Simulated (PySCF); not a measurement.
The aim was a calculation of H₃BO₂ (SMILES OBO), singlet, geometry from GFN2-xTB with LC-WPBE/6-31+G*, TDA run with PySCF.

Here is a job for PySCF.
```python
from pyscf import gto, scf, dft, tdscf

mol = gto.Mole()
mol.atom = '''
    B    -0.33169512   -0.26876305   -0.22808242
    H    -1.12792963   -0.94802686   -0.76364509
    O    -0.26213846    1.01332706   -0.60980555
    H     0.40272690    1.52262177   -0.14231393
    O     0.50626068   -0.71322713    0.74182176
    H     0.43070059   -1.63157908    0.99024152
'''
mol.basis = '6-31+g*'
mol.verbose = 3
mol.build()

mf = dft.RKS(mol)
mf.xc = 'lc_wpbe'
mf.kernel()
td = mf.TDDFT_TDA()
td.nstates = 5
td.kernel()
td.analyze()
```

It wrote (shortened):

```
converged SCF energy = -177.090264660842
Traceback (most recent call last):
  File "input.py", line 19, in <module>
  File "site-packages/pyscf/scf/hf.py", line 1813, in __getattr__
AttributeError: 'RKS' object has no attribute 'TDDFT_TDA'
```

Problem. Diagnose this run.

Solution. The class name is misspelt. The run stops with an error: `AttributeError: 'RKS' object has no attribute 'TDDFT_TDA'`. Mend: TDA.
```diff
 mf.kernel()
-td = mf.TDDFT_TDA()
+td = mf.TDA()
 td.nstates = 5
```
The mended run converges to -177.09026 Eh.
